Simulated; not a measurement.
Reactions of ClF2H2NSi, SMILES `N[Si](F)(F)Cl`.

Calculated with an electronic-structure code (gas phase, PBE0-D4/def2-TZVP geometries, no zero-point term in ΔE). CCSD(T)/CBS adds triple-zeta CCSD(T) − MP2 to the extrapolated MP2 energy (def2 sets, frozen cores). Small cases extrapolate CCSD(T) itself. DFT in def2-TZVPP. One conformer a species, not always the lowest.

| reaction | CCSD(T)/CBS(def2) (kJ/mol) |
| --- | --- |
| `N[Si](F)(F)Cl` + CH₃SH → `CS[Si](F)(F)Cl` + NH₃ | ? |
| `N[Si](F)(F)Cl` + `OCF` → `N[Si](O)(F)F` + `FCCl` | -9 |
| `N[Si](F)(F)Cl` + H₂O → `N[Si](O)(F)F` + HCl | -17 |
| `N[Si](F)(F)Cl` + NH₃ → `N[Si](N)(F)Cl` + H–F | ? |
| `N[Si](F)(F)Cl` + H₂ → `N[SiH](F)Cl` + H–F | 129 |
| `N[Si](F)(F)Cl` → F₂ + `N[Si]Cl` | 982 |
| `N[Si](F)(F)Cl` + H₂O → `N[Si](O)(F)Cl` + H–F | 35 |

(1) Fill in the missing values. (Best estimate.)

Largest T1 diagnostic: 0.013, for `N[Si]Cl`.

Extrapolated directly: `N[Si](F)(F)Cl` → F₂ + `N[Si]Cl`.

Results:

(1) Computed: `N[Si](F)(F)Cl` + CH₃SH → `CS[Si](F)(F)Cl` + NH₃: +10.9 kJ/mol; `N[Si](F)(F)Cl` + NH₃ → `N[Si](N)(F)Cl` + H–F: +71.2 kJ/mol.

Wall-clock times of runs on species here: PBE0-D4/def2-TZVP vibrational analysis (15 runs), 0.15 s to 2.7 min each. They ran on 2 to 4 threads of various AMD EPYC, Arm Neoverse and Intel Xeon processors (where recorded). Some shared hosts; development build.
